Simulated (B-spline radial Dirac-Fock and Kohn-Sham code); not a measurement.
These are calculated numbers from a B-spline atomic structure program; the model is Dirac-Fock ΔSCF + Breit + QED. Free atoms and ions in their tabulated ground configurations, energies from the vacuum level.

**Question.** Order these levels by binding energy, lowest first.
A. Rf²⁺ 4f5/2
B. Pr²⁺ 3d3/2
C. Gd 3d3/2
D. Xe³⁺ 3p1/2
E. Md⁶⁺ 4f7/2
F. Se⁵⁺ 2p3/2

**Answer.** E (701.5 eV), A (740.9 eV), B (967.4 eV), D (1041.5 eV), C (1229.0 eV), F (1517.8 eV).

**Question.** Order these levels by binding energy, lowest first.
A. Rb⁶⁺ 1s
B. Ra⁷⁺ 2p1/2
C. Os⁶⁺ 2s
D. Hf 2p3/2
E. Pb³⁺ 2s
F. Tb⁵⁺ 2p1/2

**Answer.** F (8332.3 eV), D (9566.8 eV), C (13071.5 eV), A (15304.1 eV), E (15905.1 eV), B (18577.1 eV).
